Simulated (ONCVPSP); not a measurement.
**Scattering properties, ONCV potential for iron (Fe)**

```json
{"Element": "Fe", "Generator": "ONCVPSP 4.0.1", "Type": "optimised norm-conserving Vanderbilt (ONCV)", "Functional": "PBEsol", "Relativity": "fully relativistic", "Frozen core": "[Ne] 3s2", "Valence charge": "14", "Reference configuration": "3p6 3d6 4s1.5 (charge +0.5)", "Partial waves": "4s: rc 2.15 bohr, ncon 3, nbas 6, qcut 3.4 1/bohr, 2 projectors, debl 2 Ha; 3p: rc 1.20 bohr, ncon 3, nbas 6, qcut 11.3 1/bohr, 2 projectors, debl 0.6 Ha; 3d: rc 1.50 bohr, ncon 4, nbas 9, qcut 11.4 1/bohr, 1 projector", "Local potential": "polynomial inside 0.95 bohr (lpopt 5, dvloc0 6 Ha)", "Core correction": "none"}
```

Open shells are filled in proportion to 2j + 1.

In the p channel the program set the typed energies aside and used -2.333, 0.250 Ha (j = l + 1/2; the other j can differ).

The phase is arctan(r·R′/R) of the radial function R(r), unwrapped; energies in Ha, scanned from -4 to 5 Ha. A pole is an energy at which the radial function vanishes at the test radius. The pseudo phase is shifted by a multiple of π to meet the all-electron one at the reference energy, and phase errors are pseudo minus all-electron; the curves can meet again beyond the range given. Levels narrower than the energy grid can be missing from the lists of poles. Where the grid stepped over a known ghost or core level, its pole and its step of π were put in at the level’s energy.

| channel | radius (bohr) | reference energy (Ha) | poles, all-electron | poles, pseudo | unbroken range about the reference energy with phases within 0.05 rad | phase error 1 Ha above the reference energy (rad) |
| --- | --- | --- | --- | --- | --- | --- |
| s | 2.19 | -0.32 | -3.58, 1.47 | -0.56, 1.47 | -0.5 to 3.4 | -0.000 |
| p3/2 | 1.22 | -2.33 | -0.99 | -0.99 | the whole range | -0.000 |
| p1/2 | 1.22 | -2.39 | -1.09 | -1.09 | the whole range | -0.000 |
| d5/2 | 1.53 | -0.42 | 0.18 | 0.20 | below 1.3 | +0.015 |
| d3/2 | 1.53 | -0.43 | 0.17 | 0.19 | below 1.3 | +0.015 |

Note: ghosts flagged at negative energy: s at -15.2 eV; no localised positive-energy state flagged. A true bound ghost makes a file unfit for plane-wave use.

Phases in the p1/2 channel:

```
E (Ha)  all-electron  pseudo
 -3.98         0.430   0.430
 -3.74         0.170   0.170
 -3.50        -0.156  -0.156
 -3.26        -0.496  -0.496
 -3.02        -0.787  -0.787
 -2.78        -1.004  -1.004
 -2.54        -1.161  -1.161
 -2.30        -1.276  -1.276
 -2.06        -1.362  -1.362
 -1.82        -1.429  -1.429
 -1.58        -1.484  -1.484
 -1.34        -1.530  -1.530
 -1.10        -1.569  -1.569
 -0.86        -1.603  -1.603
 -0.62        -1.635  -1.635
 -0.38        -1.664  -1.664
 -0.14        -1.691  -1.691
  0.10        -1.718  -1.718
  0.34        -1.744  -1.744
  0.58        -1.771  -1.771
  0.82        -1.798  -1.798
  1.06        -1.827  -1.827
  1.30        -1.857  -1.857
  1.54        -1.891  -1.891
  1.78        -1.927  -1.927
  2.02        -1.968  -1.968
  2.26        -2.015  -2.016
  2.50        -2.070  -2.070
  2.74        -2.135  -2.135
  2.98        -2.213  -2.213
  3.22        -2.309  -2.309
  3.46        -2.426  -2.427
  3.70        -2.572  -2.573
  3.94        -2.749  -2.751
  4.18        -2.956  -2.958
  4.42        -3.180  -3.183
  4.66        -3.403  -3.406
  4.90        -3.605  -3.608
```

Run time: the ONCVPSP run behind this took 5.3 s of wall time on one thread (processor not recorded).
